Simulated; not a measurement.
Gd+, configuration [Xe] 4f7 5d1 6s1. Method: Dirac Kohn-Sham, PBEsol, spin-unpolarised, spherical densities, point nucleus; open shells fill j = l - 1/2 first; computed with a radial shooting solver on a logarithmic mesh with Libxc functionals.

X-ray form factor f0, the Fourier transform of the density (f0(0) = 63):

sin(theta)/lambda (1/angstrom)  f0 (electrons)
0.05                                    61.967
0.1                                     59.368
0.15                                    56.069
0.2                                     52.594
0.25                                    49.162
0.3                                     45.898
0.4                                     40.140
0.5                                     35.431
0.6                                     31.522
0.8                                     25.360
1                                       21.004
1.25                                    17.524
1.5                                     15.240
2                                       11.623

The run behind this took 0.26 s (wall time) on one thread (processor not recorded).
